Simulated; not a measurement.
The nuclear charge of the lawrencium ion Lr+ is varied continuously with 102 electrons held in [Rn] 5f14 7s2. Method: scalar-relativistic Kohn-Sham, r2SCAN, spin-unpolarised, spherical densities, finite nucleus; meta-GGA in the generalised Kohn-Sham scheme; Fermi nuclear charge, rms radius 5.95 fm (estimated from 0.836 A^(1/3) + 0.57 fm); computed with a radial shooting solver on a logarithmic mesh with Libxc functionals. By the Hellmann-Feynman theorem dE/dZ = E(electron-nucleus)/Z, the electronic potential at the nucleus (averaged over a nucleus of fixed radius). The scalar-relativistic energy here is not variational (the density holds large components alone), so the two differ by a part that grows with Z.

| Z | E (hartree) | E(electron-nucleus)/Z (hartree) | HOMO | e(HOMO) (eV) | <r> HOMO (bohr) |
|---|---|---|---|---|---|
| 102 | -36545.5583 | -926.950 | 7s | -4.212 | 3.818 |
| 102.25 | -36781.6291 | -931.161 | 7s | -5.871 | 3.624 |
| 102.5 | -37018.7948 | -935.385 | 7s | -7.651 | 3.463 |
| 102.75 | -37257.0591 | -939.624 | 7s | -9.540 | 3.327 |
| 103 | -37496.4262 | -943.878 | 7s | -11.528 | 3.208 |
| 103.25 | -37736.9002 | -948.147 | 7s | -13.609 | 3.103 |
| 103.5 | -37978.4855 | -952.433 | 7s | -15.778 | 3.009 |
| 103.75 | -38221.1868 | -956.735 | 7s | -18.031 | 2.925 |
| 104 | -38465.0086 | -961.055 | 7s | -20.364 | 2.848 |

The central difference of E at Z = 103 is -959.682 hartree, to compare with the third column; the second derivative is -17.7 hartree.

Cost: 9 timed runs behind this needed 0.17 to 0.19 s of wall time each (median 0.18 s), on one thread (processor not recorded).
